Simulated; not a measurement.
The gradient vanishes at this geometry of disilylmethane.

```xyz
11

Si     1.4513     0.7099     0.0142
C      0.2238    -0.7087    -0.1194
Si    -1.5935    -0.2595     0.0616
H      2.8420     0.2203    -0.1559
H      1.1831     1.7276    -1.0314
H      1.3449     1.3629     1.3421
H      0.4735    -1.4542     0.6428
H      0.3637    -1.1970    -1.0895
H     -1.9970     0.7006    -0.9949
H     -1.8439     0.3656     1.3836
H     -2.4481    -1.4676    -0.0532
```
Charge 0, spin multiplicity 1.

**Question.** Minimum or saddle, according to B3LYP (VWN5)/def2-TZVP, unrestricted as run?

**Answer.** Minimum. Harmonic wavenumbers (cm⁻¹): 80, 140, 170, 460, 544, 574, 574, 764, 767, 829, 928, 957 (the lowest ones). No other multiplicity that converged ends lower. At this point <S²> = 0.00.
